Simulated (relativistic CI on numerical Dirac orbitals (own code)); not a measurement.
Radial Dirac CI calculation of Sg4+: levels, rates and radial parameters.

Command:

```sh
python run_levels.py task.json out
```

Input:

```
atom Sg  Z=106  charge=4  electrons=102
nucleus A=269  rms_radius_fm=5.9666
hamiltonian dirac-coulomb  breit=on  qed=on  c_scale=1
orbitals kli  potential=per-configuration
slater_scale 0.85
correlation p86
mixing on
configurations
  [Rn] 5f14 6d2
  [Rn] 5f14 6d 7s
  [Rn] 5f14 7s2
  [Rn] 5f14 6d 7p
  [Rn] 5f14 6d 6f
  [Rn] 5f14 7s 7p
  [Rn] 5f14 6d 6g
  [Rn] 5f14 6d 7d
  [Rn] 5f14 6f2
  [Rn] 5f14 6d 8s
  [Rn] 5f14 6d 8p
  [Rn] 5f14 7s 8s
  [Rn] 5f14 7p2
  [Rn] 5f14 6f 7s
  [Xe] 4f14 5d10 5f14 6s2 6p5 6d3
  [Rn] 5f12 6d4
  [Rn] 5f14 6d 9s
  [Rn] 5f14 6d 8d
  [Rn] 5f14 5g2
  [Rn] 5f13 6d3
end
```

Hardware: one thread of Neoverse-V2, on a shared host. Rates were computed among at most 60 levels.

**Question.** How large is the problem, and how long does it take?

**Answer.** 2465 determinants at the lowest M give 2465 levels; 200 SCF iterations in all; about 5.5 s of CPU and 0.19 GiB at the peak.
